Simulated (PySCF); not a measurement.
Structure problem from calculated spectra and properties.

Formula: C3H7FGeO2.

| Item | Value |
| --- | --- |
| 1H NMR | chemical shifts (computed TMS as zero) by class: 5.67 (1 H), 5.62 (1 H), 4.83 (1 H), 4.33 (1 H), 4.06 (1 H), 3.93 (1 H), 3.44 (1 H) ppm [GIAO B97-2/pcSseg-1] |
| XPS | C1s 292.2, C1s 292.3, C1s 293.1, O1s 537.8, O1s 537.9, F1s 692.7 eV [ΔSCF SCAN, pcX-2 on the ionised atom, pcseg-1 elsewhere, spin-free X2C] |
| NMR, other nuclei | isotropic shieldings of nuclei other than C and H, by class: 288 (1 O), 294 (1 O), 432 (1 F), 1270 (1 Ge) ppm [GIAO B97-2/pcSseg-1] |
| Rotational structure | rotational constants A, B, C: 5.101, 0.979, 0.854 GHz [PBE0-D3(BJ)/def2-SVP] |
| Dipole | 1.99 D [CAM-B3LYP/def2-SVPD] |
| 13C NMR | chemical shifts (computed TMS as zero) by class: 86.3 (1 C), 74.3 (1 C), 73.5 (1 C) ppm [GIAO B97-2/pcSseg-1] |
| Polarisability | 69.6 au [CAM-B3LYP/def2-SVPD] |

The electronic properties come from PySCF, for the isolated species, density fitting. Levels stand in brackets. The structure is a single PBE0-D3(BJ)/def2-SVP conformer in the gas phase; no vibrational or solvent corrections. Relativistic effects, spin–orbit coupling among them, are left out (core-ionisation runs apart) although an element past zinc is present. NMR values are class means; diastereotopic atoms form classes of their own.

Problem. Give a SMILES that accounts for the data.

Solution. Numbering: `[F:1][CH2:2][C@@H:3]1[CH2:4][O:5][GeH2:6][O:7]1`. 3 carbons fall into 3 classes; from least to most shielded: sp3 C–F carbon [C2] (86.3 ppm), ring sp3 carbon bound to oxygen [C3] (74.3 ppm), ring sp3 carbon bound to oxygen [C4] (73.5 ppm). Hydrogen classes from least to most shielded: 1 H on a germanium bonded to 2 O and 2 H, Ge6 (5.67 ppm), 1 H on a germanium bonded to 2 O and 2 H, Ge6 (5.62 ppm), 1 H on an sp3 C–F carbon, C2 (4.83 ppm), 1 H on an sp3 carbon bound to oxygen, C4 (4.33 ppm), 1 H on an sp3 C–F carbon, C2 (4.06 ppm), 1 H on an sp3 carbon bound to oxygen, C3 (3.93 ppm), 1 H on an sp3 carbon bound to oxygen, C4 (3.44 ppm). The other shieldings belong to: 288 ppm, oxygen bonded to C and Ge [O7]; 294 ppm, oxygen bonded to C and Ge [O5]; 432 ppm, alkyl fluorine [F1]; 1270 ppm, germanium bonded to 2 O and 2 H [Ge6]. The core levels belong to: C1s 292.2 eV, sp3 carbon bound to oxygen [C4]; C1s 292.3 eV, sp3 carbon bound to oxygen [C3]; C1s 293.1 eV, sp3 C–F carbon [C2]; O1s 537.8 eV, oxygen bonded to C and Ge [O5]; O1s 537.9 eV, oxygen bonded to C and Ge [O7]; F1s 692.7 eV, alkyl fluorine [F1]. No core level of Ge was computed. The optimised geometry has point group C1 and is an asymmetric top. Structure: `FC[C@@H]1C[O][GeH2][O]1`. The assignments are read from this structure; whether some other isomer fits the data as well wasn't checked. The mirror image fits equally. NMR values of atoms bound to Ge lack the spin–orbit term that these neighbours bring.

Run times: 4 timed runs behind this (inputs of 14 atoms) took 23 s to 4.6 min of wall time each, on one thread of Arm Neoverse V1. Among them: B97-2/pcSseg-1 NMR shielding, 23 s; PBE0-D3(BJ)/def2-SVP geometry optimisation, 2.4 min; TDDFT CAM-B3LYP/def2-SVPD, 4.6 min. Each time covers all that its run computed. The hosts were shared, so the times are rough.
